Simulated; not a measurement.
Gas-phase electronic energies from the program, PBE0-D4/def2-TZVP geometries. CBS: MP2 limit from def2 TZ/QZ plus the TZ coupled-cluster correction, frozen cores. This one scheme is used for every species. DFT in def2-TZVPP. One conformer a species, not always the lowest.

Consider the ligand exchange at the Si–O bond: `O=CO[SiH2]F` + orthosilicic acid → `O[Si](O)(O)O[SiH2]F` + `O=CO`.

| species | revPBE energy (Eh) |
| --- | --- |
| `O=CO[SiH2]F` | -579.78191 |
| `O[Si](O)(O)O` | -592.99655 |
| `O[Si](O)(O)O[SiH2]F` | -982.99672 |
| `O=CO` | -189.79461 |

(1) Work out ΔE.

Largest T1 diagnostic among the species: 0.016.

Results:

(1) ΔE = (-982.99672) + (-189.79461) − (-579.78191) − (-592.99655) = -0.01287 Eh = -33.8 kJ/mol. CCSD(T)/CBS gives -33.6 kJ/mol.

At CCSD(T), def2-SVP lies −3.6 kJ/mol from the extrapolated value and def2-TZVPP +0.2 kJ/mol. Leaving LDA and LC-ωPBE aside and taking each functional with its dispersion term where it has one, the values, not all of them listed here, spread over 6.5 kJ/mol, from BHLYP-D4 to revPBE-D4.

Wall-clock times of runs on species here: PBE0-D4/def2-TZVP vibrational analysis (3 runs), 51 s to 4.1 min each. They ran on 2 threads of AMD EPYC or Arm Neoverse V2 (where recorded). Some shared hosts; development build.
